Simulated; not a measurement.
Calculated with an electronic-structure code (gas phase, PBE0-D4/def2-TZVP geometries, no zero-point term in ΔE). CCSD(T)/CBS adds triple-zeta CCSD(T) − MP2 to the extrapolated MP2 energy (def2 sets, frozen cores). DFT in def2-TZVPP. B3LYP here is the variant with VWN-RPA as its local correlation; programs differ in this. For Ge, Se outer-core shells are correlated without core-valence functions, which leaves a few kJ/mol of doubt a bond. Scalar relativity is left out up to krypton. One conformer a species, not always the lowest.

Reaction (formal exchange of groups at a C–C bond): `BCC(C)N` + `[GeH3][SeH]` → `B[CH2][GeH2][SeH]` + `CCN`

(1) Is it downhill or uphill in electronic energy at CCSD(T)/CBS, and by how much? (An estimate is asked.)

(2) What do these levels give: PBE-D4, r2SCAN-D4, PBE0-D4, B3LYP-D4, ωB97X-V, ωB97M-V, PBE0, B3LYP, MP2/def2-TZVPP, CCSD/def2-TZVPP, CCSD(T)/def2-TZVPP, CCSD/CBS(def2)? (Estimate.)

Largest T1 diagnostic among the species: 0.010.

## Answers

(1) The program gave: Downhill: ΔE = -46.9 kJ/mol.

(2) The calculation gave: PBE-D4 -46.3, r2SCAN-D4 -44.7, PBE0-D4 -45.0, B3LYP-D4 -45.8, ωB97X-V -39.4, ωB97M-V -41.7, PBE0 -44.4, B3LYP -44.5, MP2/def2-TZVPP -50.8, CCSD/def2-TZVPP -45.1, CCSD(T)/def2-TZVPP -46.4, CCSD/CBS(def2) -45.6 kJ/mol.

In def2-TZVPP, CCSD(T) changes the Hartree–Fock value by −7.7 kJ/mol (the triples alone add −1.3 kJ/mol) and MP2 changes it by −12.1 kJ/mol.

Wall times of runs on species here (6 to 15 atoms): PBE-D4/def2-TZVPP single point (4 runs), 1.2 to 3.7 s each; r2SCAN-D4/def2-TZVPP single point (4 runs), 2 to 7 s each; wB97M-V/def2-TZVPP single point (4 runs), 4.1 to 15 s each; CCSD(T)/def2-TZVPP single point (4 runs), 19 s to 17 min each. They ran on 2 to 4 threads of various Arm Neoverse processors (where recorded). Some hosts were shared with other jobs. The program was a development build.
